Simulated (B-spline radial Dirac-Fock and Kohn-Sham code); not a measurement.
# X-ray scattering factor of Ra⁶⁶⁺

System: the Ra⁶⁶⁺ ion, 1s2 2s2 2p6 3s2 3p6 3d4.

The computed values come from an atomic code on a B-spline grid: Dirac-Fock densities. f₀ is the Fourier transform of the spherical electron density, S the Waller-Hartree incoherent function, and s = sin θ/λ.

| s (Å⁻¹) | f₀ | S |
| --- | --- | --- |
| 0 | 22.000 | 0.000 |
| 0.04 | 21.996 | 0.004 |
| 0.05 | 21.994 | 0.006 |
| 0.06 | 21.991 | 0.008 |
| 0.08 | 21.985 | 0.015 |
| 0.09 | 21.980 | 0.019 |
| 0.11 | 21.971 | 0.028 |
| 0.14 | 21.953 | 0.046 |
| 0.17 | 21.930 | 0.067 |
| 0.2 | 21.903 | 0.093 |
| 0.24 | 21.861 | 0.133 |
| 0.29 | 21.798 | 0.194 |
| 0.36 | 21.689 | 0.298 |
| 0.43 | 21.559 | 0.422 |
| 0.52 | 21.359 | 0.611 |
| 0.63 | 21.069 | 0.885 |
| 0.76 | 20.664 | 1.263 |
| 0.93 | 20.043 | 1.835 |
| 1.12 | 19.246 | 2.557 |
| 1.36 | 18.117 | 3.554 |
| 1.64 | 16.692 | 4.778 |
| 1.98 | 14.909 | 6.264 |
| 2.4 | 12.793 | 7.988 |

f₀ starts at the number of electrons, 22. The sum of ⟨r²⟩ over the electrons is 0.3285 bohr².
